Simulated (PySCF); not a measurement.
The group X on BH2-X is varied. Isolated molecules, 0 K electronic values unless said otherwise. One relaxed conformer stands for each flexible species; it need not be the lowest. Strings in code marks are SMILES.

Excitations are Tamm–Dancoff values on a coarser integration grid. The basis has no diffuse functions, so Rydberg states are missing or too high.

A: X = AlH2
B: X = bromo (`BBr`)
C: X = dimethylamino (`BN(C)C`)
D: X = vinyl (`BC=C`)
E: X = methylthio (`S(C)B`)
F: X = methylamino

Q: Put the candidates in order of HOMO–LUMO gap, lowest first, for PySCF 2.14.0 with M06-2X/def2-TZVP.

A: A (7.19 eV), B (8.35 eV), D (8.52 eV), E (8.62 eV), C (9.68 eV), F (10.28 eV)
